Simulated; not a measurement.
Neutral roentgenium, 111 electrons, occupied as [Rn] 5f14 6d10 7s1 (a chosen configuration; the ground configuration is not known). Calculated with a radial shooting solver on a logarithmic mesh with Libxc functionals: Dirac Kohn-Sham, PBE, spin-unpolarised, spherical densities, finite nucleus; Fermi nuclear charge, rms radius 6.05 fm (estimated from 0.836 A^(1/3) + 0.57 fm).

Normalised radial functions P(r) = r R(r) (large component), r in bohr:

r	6p3/2	6d3/2
0.001349	0.0050	0.0002
0.001571	0.0065	0.0002
0.001843	0.0086	0.0003
0.002146	0.0111	0.0004
0.002518	0.0146	0.0006
0.002932	0.0188	0.0008
0.00344	0.0244	0.0011
0.004005	0.0312	0.0016
0.0047	0.0402	0.0022
0.005471	0.0507	0.0031
0.006421	0.0641	0.0044
0.007475	0.0795	0.0062
0.008772	0.0984	0.0088
0.01021	0.1189	0.0123
0.01198	0.1426	0.0174
0.01395	0.1660	0.0241
0.01637	0.1897	0.0335
0.01906	0.2085	0.0454
0.02237	0.2205	0.0616
0.02604	0.2198	0.0809
0.03056	0.2009	0.1053
0.03557	0.1611	0.1318
0.04174	0.0937	0.1609
0.0486	0.0070	0.1864
0.05703	-0.0991	0.2054
0.06639	-0.1982	0.2088
0.07791	-0.2758	0.1888
0.0907	-0.2975	0.1412
0.1064	-0.2430	0.0590
0.1239	-0.1132	-0.0431
0.1454	0.0818	-0.1574
0.1693	0.2703	-0.2455
0.1986	0.3962	-0.2831
0.2313	0.3830	-0.2419
0.2714	0.2043	-0.1122
0.3159	-0.0808	0.0691
0.3708	-0.3921	0.2656
0.4316	-0.5700	0.3928
0.5065	-0.5309	0.4055
0.5897	-0.2655	0.2825
0.692	0.1696	0.0367
0.8056	0.5983	-0.2497
0.9453	0.9317	-0.5343
1.101	1.0664	-0.7340
1.291	1.0169	-0.8398
1.503	0.8427	-0.8419
1.764	0.6053	-0.7640
2.054	0.3918	-0.6442
2.41	0.2180	-0.5006
2.806	0.1098	-0.3691
3.293	0.0460	-0.2499
3.834	0.0172	-0.1612
4.499	0.0050	-0.0941
5.237	0.0013	-0.0519
6.146	0.0002	-0.0250
7.155	0.0000	-0.0111
8.396	0.0000	-0.0041

6p3/2: eigenvalue -48.156 eV, 4 radial nodes at r = 0.0491, 0.136, 0.304, 0.653 bohr, <r> = 1.27 bohr, 90 % of the charge inside 1.82 bohr. 6d3/2: eigenvalue -8.169 eV, 3 radial nodes at r = 0.117, 0.299, 0.706 bohr, <r> = 1.76 bohr, 90 % of the charge inside 2.70 bohr.

Run time: the run behind this took 0.28 s of wall time on one thread (processor not recorded).
